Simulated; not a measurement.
Reaction (atomization): `N#C[Si](Cl)Cl`• → C• + 2 Cl• + N• + Si•

Calculated with an electronic-structure code (gas phase, PBE0-D4/def2-TZVP geometries, no zero-point term in ΔE). CCSD(T)/CBS is the MP2 limit (def2-TZVPP, def2-QZVPP) plus CCSD(T) − MP2 in def2-TZVPP, frozen cores. This one scheme is used for every species, atoms too. DFT in def2-TZVPP. Open shells (•) are unrestricted, without spin–orbit coupling. Spin–orbit coupling would lower the free atoms: a little for C, Cl, Si.

Question: What is ΔE at CCSD(T)/CBS? (Estimate.)

Answer: the program gave: +461.8 kcal/mol.

Question: What do these levels give: revPBE-D4, B2PLYP, r2SCAN, PBE0, r2SCANh, HF/def2-TZVPP? (An estimate is asked.)

Answer: the program gave: revPBE-D4 473.3, B2PLYP 458.8, r2SCAN 468.3, PBE0 465.7, r2SCANh 461.4, HF/def2-TZVPP 306.9 kcal/mol.

Largest T1 diagnostic among the species: 0.017.

At CCSD(T), def2-SVP lies −40.9 kcal/mol from the extrapolated value and def2-TZVPP −18.7 kcal/mol: correlation converges slowly with the basis, and small sets miss more of it in the bonded molecule than in its fragments. From BLYP to BHLYP (50 % exact exchange), in def2-TZVPP and without D4, ΔE moves by −29.2 kcal/mol: exact exchange takes away binding that semilocal exchange gives to molecules.

For atomizations the MP2-based limit and the directly extrapolated one differ by several kJ/mol either way, and by 10 to 25 for some Ge, Se and Sn compounds, so smaller differences from it don't rank the levels.

Wall times of runs on species here (5 atoms): revPBE-D4/def2-TZVPP single point, 1.8 s; PBE-D4/def2-TZVPP single point, 2 s; CCSD(T)/def2-SVP single point, 3.7 s; MP2/def2-QZVPP single point, 16 s; PBE0-D4/def2-TZVP vibrational analysis, 63 s; CCSD(T)/def2-TZVPP single point, 1.9 min. They ran on 4 threads (processor not recorded). The program was a development build.
